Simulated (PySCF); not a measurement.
B(F)2(Cl)(NH3) (BClF₂H₃N), SMILES FB(F)Cl.N (of its parts, which are bonded in the computed structure), neutral, multiplicity 1. Atoms are numbered in the order given.

```xyz
8

B     -0.2275     0.3185     0.0000
F     -0.8000     0.7863    -1.1563
F     -0.8000     0.7863     1.1563
Cl     0.0807    -1.5142     0.0000
N      1.3167     0.9610     0.0000
H      1.8291     0.6383     0.8332
H      1.2904     1.9926     0.0000
H      1.8291     0.6383    -0.8332
```

Geometry: PBE-D3(BJ)/def2-SVP.

These are HF/def2-TZVP run with PySCF values and carry that method's errors.

Isolated molecule, no solvent.

Computed frontier levels, gap, dipole moment and polarisability:
The highest occupied level is -11.89 eV and the lowest empty level comes out as 2.30 eV. The orbital gap is 14.19 eV and the dipole moment comes out as 6.52 D. The quadrupole, principal values (traceless, Buckingham form, about the centre of nuclear charge) is -7.19, -5.89, 13.08 D·Å, the mean static polarisability comes out as 33.8 bohr³ (5.01 Å³) and the polarisability, principal values is 30.7, 31.5, 39.1 bohr³.
